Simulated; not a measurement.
Valence configurations of neutral rutherfordium (all share [Rn]). Calculated with a radial shooting solver on a logarithmic mesh with Libxc functionals: scalar-relativistic Kohn-Sham, PBE, spin-polarised, spherical densities, point nucleus; open shells are filled with parallel spins first (spin-orbit coupling, left out, can overturn this in heavy ions). Energies are relative to 5f14 6d2 7s2; eigenvalues in eV for spin up.

valence               E (eV)  moment (Bohr magnetons)    e(5f)    e(6d)   e(7p)    e(7s)
5f14 6d2 7s2           0.000                        2  -17.383   -2.484       -   -6.228
5f13.5 6d2.5 7s2       7.840                        3  -20.048   -3.024       -   -6.507
5f14 6d3 7s1           2.336                        4  -16.446   -2.366       -   -6.289
5f14 6d2 7s1 7p1       3.669                        4  -19.037   -4.020  -2.269   -7.646
5f13 6d2 7s2 7p1      19.246                        4  -25.884   -5.645  -2.409   -8.370
5f12 6d2 7s2 7p2      45.464                        6  -34.854   -9.099  -3.427  -10.474
5f12.5 6d2 7s2 7p1.5  31.458                        5  -30.325   -7.348  -2.925   -9.430
5f12 6d1.5 7s2 7p2.5  48.452                        6  -36.552  -10.148  -3.874  -11.208
5f14 6d1.5 7s2 7p0.5   0.669                        2  -18.811   -3.394  -1.839   -6.974
5f13.5 6d2 7s2 7p0.5   8.780                        3  -21.554   -4.011  -1.887   -7.298

NIST lists [Rn] 5f14 6d2 7s2 as the ground configuration; this level of theory agrees among the configurations tried. The energies are those of spherical high-spin densities, not of single terms.

Time and hardware: 10 timed runs behind this took 0.4 to 0.43 s of wall time each (median 0.42 s), on one thread (processor not recorded).
